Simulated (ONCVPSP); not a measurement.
## Plane-wave convergence, ONCV potential for hydrogen

- Element: H
- Generator: ONCVPSP 4.0.1
- Type: optimised norm-conserving Vanderbilt (ONCV)
- Functional: revPBE
- Relativity: scalar-relativistic
- Frozen core: none
- Valence charge: 1
- Reference configuration: 1s0.75 (charge +0.25)
- Partial waves: 1s: rc 1.40 bohr, ncon 3, nbas 7, qcut 10.6 1/bohr, 2 projectors, debl 3.6 Ha; p scattering state at 0.33 Ha: rc 1.30 bohr, ncon 4, nbas 7, qcut 5.6 1/bohr, 2 projectors, debl 1.3 Ha
- Local potential: polynomial inside 1.15 bohr (lpopt 4, dvloc0 6 Ha)
- Core correction: none

Problem. For each optimised wave give the share of its norm inside rc, the residual kinetic energy above qcut (Ha) and the cutoffs (Ha) for errors of 10, 1, 0.1 and 0.01 mHa per electron.

Solution.

| wave | norm inside rc | residual KE | 10 mHa | 1 mHa | 0.1 mHa | 0.01 mHa |
| --- | --- | --- | --- | --- | --- | --- |
| 1s | 0.535 | 1.2e-10 | 9.0 | 17.7 | 26.0 | 33.2 |
| s projector 2 | 0.095 | 2.7e-09 | 11.9 | 21.0 | 30.0 | 37.8 |
| p projector 1 | 0.089 | 1.4e-05 | 2.3 | 5.3 | 10.7 | 16.9 |
| p projector 2 | 0.167 | 8.8e-05 | 4.8 | 9.4 | 15.4 | 20.9 |

The occupied waves need 18 Ha and 26 Ha for 1 and 0.1 mHa.

The ONCVPSP run behind this took 1.3 s (wall time) on one thread (processor not recorded).
